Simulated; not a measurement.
Consider the formal exchange of groups at the Al–O bond: `[CH3][Al]([OH])[AlH2]` + `CCl` → `[CH3][Al]([AlH2])[CH2]Cl` + H₂O.

Computed with an electronic-structure code on PBE0-D4/def2-TZVP structures; ΔE is electronic, products minus reactants. CBS: MP2 limit from def2 TZ/QZ plus the TZ coupled-cluster correction, frozen cores. This one scheme is used for every species. DFT in def2-TZVPP. B3LYP here is the variant with VWN-RPA as its local correlation; programs differ in this. One conformer a species, not always the lowest. Close contacts that the SMILES don't draw, and that count in the energies: Cl···Al 2.50 Å in `[CH3][Al]([AlH2])[CH2]Cl`.

`[CH3][Al]([OH])[AlH2]`:

Z-matrix (Å, degrees):
```
C
Al 1 1.951
H 1 1.093 2 111.5
H 1 1.095 2 111.3 3 120.7
H 1 1.095 2 111.3 3 -120.7
O 2 1.708 1 114.7 3 0.5
Al 2 2.604 1 125.3 3 -179.5
H 6 0.955 2 123.8 1 -179.8
H 7 1.598 2 122.4 1 -87.8
H 7 1.598 2 122.5 1 91.8
```

`CCl`:

Z-matrix (Å, degrees):
```
C
Cl 1 1.773
H 1 1.088 2 108.6
H 1 1.087 2 108.7 3 -120.0
H 1 1.088 2 108.7 3 120.0
```

`[CH3][Al]([AlH2])[CH2]Cl`:

Cartesian coordinates in Å:
```
C 1.446 -0.517 1.333
Al 0.106 -0.109 -0.034
Al 0.395 1.162 -2.273
C -1.734 -0.716 0.360
Cl -1.864 1.007 1.018
H 2.210 0.261 1.411
H 1.965 -1.451 1.089
H 0.991 -0.646 2.319
H 1.619 2.143 -2.577
H -0.682 1.033 -3.447
H -2.503 -0.799 -0.403
H -1.949 -1.369 1.204
```

H₂O:

Z-matrix (Å, degrees):
```
O
H 1 0.960
H 1 0.960 2 105.1
```

| level | ΔE (kcal/mol) | difference from CCSD(T)/CBS |
| --- | --- | --- |
| PBE-D4 | 29.2 | -1.3 |
| r2SCAN-D4 | 31.0 | 0.5 |
| PBE0-D4 | 29.5 | -1.0 |
| B3LYP-D4 | 32.3 | 1.8 |
| ωB97X-V | 31.8 | 1.3 |
| ωB97M-V | 30.7 | 0.2 |
| B2PLYP | 33.7 | 3.2 |
| PBE | 30.6 | 0.1 |
| r2SCAN | 31.4 | 0.9 |
| PBE0 | 30.8 | 0.3 |
| B3LYP | 34.6 | 4.1 |
| HF/def2-TZVPP | 36.9 | 6.4 |
| MP2/def2-TZVPP | 31.3 | 0.8 |
| SCS-MP2/def2-TZVPP | 32.6 | 2.1 |
| CCSD/def2-TZVPP | 32.1 | 1.6 |
| CCSD(T)/def2-TZVPP | 31.0 | 0.5 |
| HF/def2-QZVPP | 37.2 | 6.7 |
| MP2/def2-QZVPP | 31.1 | 0.6 |
| SCS-MP2/def2-QZVPP | 32.5 | 2.0 |
| HF/CBS(def2) | 37.2 | 6.7 |
| MP2/CBS(def2) | 30.8 | 0.3 |
| CCSD/CBS(def2) | 31.7 | 1.2 |
| CCSD(T)/CBS | 30.5 | 0 |

Largest T1 diagnostic among the species: 0.012.

The D4 term adds −2.3 kcal/mol with B3LYP and −1.3 kcal/mol with PBE0; it sums over pairs of atoms, weighted by their polarisabilities, and B3LYP, whose exchange is more repulsive, gets the larger term. In def2-TZVPP, CCSD(T) changes the Hartree–Fock value by −5.9 kcal/mol (the triples alone add −1.1 kcal/mol) and MP2 changes it by −5.7 kcal/mol.

CCSD(T)/CBS has its own doubt, a few kJ/mol and more with outer-core shells, so smaller differences from it don't rank the levels.

Wall-clock times of runs on species here (3 to 12 atoms): PBE-D4/def2-TZVPP single point (4 runs), 0.25 to 5.5 s each on 2 to 4 threads; B3LYP-D4/def2-TZVPP single point (4 runs), 0.25 to 11 s each on 2 to 4 threads; B97M-V/def2-TZVPP single point (3 runs), 0.55 to 13 s each on 2 threads; CCSD(T)/def2-QZVPP single point (2 runs), 1.4 to 28 s each on 2 threads; MP2/def2-QZVPP single point (2 runs), 26 to 47 s each on 2 to 4 threads; PBE0-D4/def2-TZVP relaxation (4 runs), 0.8 s to 3.6 min each on 2 to 4 threads. They ran on Arm Neoverse N1 or Arm Neoverse V1 (where recorded). Some hosts were shared, so the times are rough. The program was a development build.
